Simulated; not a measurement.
**One elementary step**

Start structure (CH₆OSSi, singlet), relaxed at PBE0-D4/def2-TZVP:

```
atom    x (Å)    y (Å)    z (Å)
 Si1  -0.2770   0.3909  -0.2103
  O2   0.8990   1.4963  -0.5321
  S3  -0.4818  -1.0290  -1.8016
  H4  -0.8209  -0.1089  -2.7202
  H5  -1.5059   1.2057  -0.0751
  C6   0.0610  -0.6226   1.3098
  H7   1.7361   1.1577  -0.8546
  H8   0.9496  -1.2462   1.1824
  H9  -0.7846  -1.2775   1.5333
 H10   0.2245   0.0334   2.1682
```

The step: CH₆OSSi ([CH3][SiH]([OH])[SH]) → CH₄SSi ([CH3][SiH][S]) + H₂O (still joined by a long Si–O bond); bonds formed: O2–H4; bonds broken: S3–H4; bonds weakened to dative contacts: Si1–O2. Computed with an electronic-structure code (basis: def2-TZVPP and def2-QZVPP); correlated methods freeze the cores. Extrapolation: Hartree–Fock as exp(−7.88 √X), correlation as X^−2.97. Energies below are by CCSD(T) at an estimated basis limit (MP2 extrapolated from triple and quadruple zeta, plus CCSD(T) − MP2 in triple zeta).

Problem. What are the electronic barrier and the energy of the step, from the start structure to the end structure? (To be estimated.)

Solution. By the calculation: Barrier 1.673 eV; step energy 1.452 eV (uphill); reverse barrier, their difference, 0.220 eV. Barrier and step energy count from the start structure, the reverse barrier from the end structure.

The saddle point: One imaginary mode of 985i cm⁻¹.
```tsv
pair	start (Å)	saddle (Å)	end (Å)
O2–H4	3.21	1.16	0.98
Si1–O2	1.65	1.83	1.97
S3–H4	1.34	1.80	2.50
```

Zero-point energy (harmonic, PBE0-D4): ZPE is 1.894 eV at the start and 1.849 eV at the saddle, so the barrier goes from 1.673 to 1.627 eV.

First-order rate constant out of the start structure at 298 K by transition-state theory, with harmonic vibrational free energies alone and no tunnelling: ΔA‡ = 1.650 eV, so k = (kB T/h) exp(−ΔA‡/kB T) ≈ 10^-15 s⁻¹ (an order of magnitude at best: rotation, the number of equivalent paths and anharmonicity are left out).

No T1 diagnostic of these runs exceeds 0.013.

Labels in which every atom is bracketed show which atoms are joined, not bond orders.

For scale, one of the runs: CCSD(T)/def2-TZVPP, 230 basis functions, launched by `dft run in.yaml --threads 4 --pin off --events-out ev --progress --plain --max-ram 9574MiB`. Time: 63 s of wall clock on 4 CPU threads of an Intel Xeon; the host was shared. Peak host memory: 3.8 GiB.
